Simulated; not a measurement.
`[CH3][Ti-]1([Cl])([Cl])[O]C=CC=[O+]1`, relaxed with RKS PBE-D4/def2-SVP from a rough embedded geometry. The force threshold is 0.03 eV/Å; the program also tests the step.

Total charge 0; spin multiplicity 1.

Start:

```xyz
15

C    -1.847   -2.398   -0.404
Ti   -0.608   -0.673   -0.060
Cl    0.017   -0.724   -2.412
Cl   -1.251   -0.538    2.199
O    -0.960    1.623   -0.259
C     0.245    2.261   -0.002
C     1.410    1.829    0.283
C     2.023    0.583    0.502
O     1.677   -0.573    0.456
H    -1.184   -3.185   -0.769
H    -2.587   -2.086   -1.144
H    -2.462   -2.862    0.407
H     0.167    3.405   -0.036
H     2.192    2.730    0.450
H     3.167    0.608    0.786
```

Question: How much energy does the relaxation release, and in how many steps? (Best estimate.)

Answer: The calculation gave: 302.58 kJ/mol, in 39 steps, 1 of them rejected.

Question: Which bonds change most? (Estimate.)

Answer: The calculation gave: Ti2–O9 from 2.345 to 1.969 Å; Ti2–O5 from 2.331 to 2.051 Å; Ti2–Cl3 from 2.435 to 2.230 Å; Ti2–Cl4 from 2.352 to 2.201 Å.

Question: Give the relaxed structure. (An estimate is asked.)

Answer: Computed: 
```xyz
15

C    -1.723   -1.351   -0.858
Ti   -0.006   -1.304    0.327
Cl    0.837   -3.075   -0.732
Cl   -0.423   -2.031    2.362
O    -0.720    0.577    0.727
C    -0.221    1.744    0.646
C     1.090    2.020    0.208
C     1.948    0.964   -0.110
O     1.626   -0.281   -0.077
H    -2.021   -2.410   -0.981
H    -1.436   -0.923   -1.843
H    -2.527   -0.748   -0.394
H    -0.877    2.588    0.963
H     1.452    3.056    0.164
H     3.000    1.176   -0.403
```
